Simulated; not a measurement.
Consider the ligand exchange at the Al–O bond: `[OH][Al]([Cl])[CH2][SiH3]` + NH₃ → `[NH2][Al]([Cl])[CH2][SiH3]` + H₂O.

Gas-phase electronic energies from the program, PBE0-D4/def2-TZVP geometries. CCSD(T)/CBS is the MP2 limit (def2-TZVPP, def2-QZVPP) plus CCSD(T) − MP2 in def2-TZVPP, frozen cores. This one scheme is used for every species. DFT in def2-TZVPP. B3LYP here is the variant with VWN-RPA as its local correlation; programs differ in this. One conformer a species, not always the lowest.

(1) Is it downhill or uphill in electronic energy at CCSD(T)/CBS, and by how much? (An estimate is asked.)

(2) What do these levels give: r2SCAN-D4, PBE0-D4, B3LYP-D4, ωB97X-V, ωB97M-V, B2PLYP, B3LYP, MP2/def2-TZVPP, SCS-MP2/def2-TZVPP, CCSD(T)/def2-TZVPP, SCS-MP2/def2-QZVPP, CCSD/CBS(def2)? (Estimate.)

Largest T1 diagnostic among the species: 0.011.

Results:

(1) The program gave: Uphill: ΔE = +10.4 kcal/mol.

(2) The program gave: r2SCAN-D4 11.4, PBE0-D4 10.4, B3LYP-D4 11.2, ωB97X-V 11.1, ωB97M-V 11.0, B2PLYP 11.8, B3LYP 12.0, MP2/def2-TZVPP 11.1, SCS-MP2/def2-TZVPP 11.4, CCSD(T)/def2-TZVPP 11.0, SCS-MP2/def2-QZVPP 11.1, CCSD/CBS(def2) 10.6 kcal/mol.

In def2-TZVPP, CCSD(T) changes the Hartree–Fock value by −1.1 kcal/mol (the triples alone add −0.1 kcal/mol) and MP2 changes it by −1.1 kcal/mol. The D4 term adds −0.8 kcal/mol with B3LYP and −0.5 kcal/mol with PBE0; it sums over pairs of atoms, weighted by their polarisabilities, and B3LYP, whose exchange is more repulsive, gets the larger term.

Wall-clock times of runs on species here (3 to 12 atoms): B97M-V/def2-TZVPP single point (3 runs), 0.55 to 8.5 s each; r2SCAN-D4/def2-TZVPP single point (4 runs), 0.45 to 7.5 s each; PBE0-D4/def2-TZVP vibrational analysis (3 runs), 0.8 s to 2.4 min each; CCSD(T)/def2-TZVPP single point (4 runs), 0.3 s to 4.2 min each. They ran on 2 to 4 threads of various AMD EPYC and Arm Neoverse processors (where recorded). Some hosts were shared with other jobs. The program was a development build.
